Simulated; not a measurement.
`C[SiH2][NH][ZnH]` + CH₃NH₂ → `C[NH][ZnH]` + `C[SiH2]N` at 600 K and 1 bar (ligand exchange at a Zn–N bond).

Program: an electronic-structure code. Geometries: PBE0-D4/def2-TZVP. ΔE: electronic, gas phase. CBS: MP2 limit from def2 TZ/QZ plus the TZ coupled-cluster correction, frozen cores. Scalar relativity is left out up to krypton. One conformer a species, not always the lowest.

| species | CCSD(T)/CBS energy (Eh) | H − E (kJ/mol) | S (J/(mol·K)) |
| --- | --- | --- | --- |
| `C[SiH2][NH][ZnH]` | -2164.46335 | 263.6 | 454.8 |
| CH₃NH₂ | -95.75281 | 199.3 | 283.8 |
| `C[NH][ZnH]` | -1874.12279 | 200.5 | 368.9 |
| `C[SiH2]N` | -386.08232 | 261.1 | 384.5 |

H − E and S are ideal-gas, rigid-rotor, harmonic terms from PBE0-D4/def2-TZVP, for one conformer and one mirror image of each species. 1 Eh = 2625.50 kJ/mol, R = 8.31446 J/(mol·K).

**Question.** By hand: ΔE, ΔH, ΔS and ΔG.

**Answer.** ΔE = (-1874.12279) + (-386.08232) − (-2164.46335) − (-95.75281) = 0.01105 Eh = 29.0 kJ/mol. Δ(H − E) = 200.5 + 261.1 − 263.6 − 199.3 = -1.3, so ΔH = 27.7 kJ/mol. ΔS = 368.9 + 384.5 − 454.8 − 283.8 = 14.8 J/(mol·K). ΔG = 27.7 − 600 × (14.8)/1000 = 18.8 kJ/mol.

**Question.** By hand: the equilibrium constant, and the temperature at which ΔG would vanish if ΔH and ΔS stayed fixed.

**Answer.** log₁₀ K = −ΔG/(RT ln 10) = -1.6. ΔG = 0 at ΔH/ΔS = 1872 K, though so small a ΔS makes that figure unsure.

The number of gas molecules stays the same, so ΔS is small and ΔH decides. A doubt of 5 kJ/mol in ΔE shifts log₁₀ K by 0.4 here. Other conformers and mirror images would add mixing entropy, several J/(mol·K) or more a flexible species. Modes under 60 cm⁻¹, often nearly free rotors, make the harmonic entropy too high. These are equilibria of isolated gas molecules and say nothing of rates. Largest T1 diagnostic: 0.015 (customary marks: 0.02 for closed shells, 0.045 for open ones).

Wall times of runs on species here (7 to 11 atoms): PBE0-D4/def2-TZVP relaxation (4 runs), 4.4 to 52 s each; PBE0-D4/def2-TZVP vibrational analysis (4 runs), 25 s to 2.6 min each. They ran on 2 to 4 threads of Intel Xeon Platinum 8488C or Intel Xeon Platinum 8581C (where recorded). Some hosts were shared with other jobs. The program was a development build.
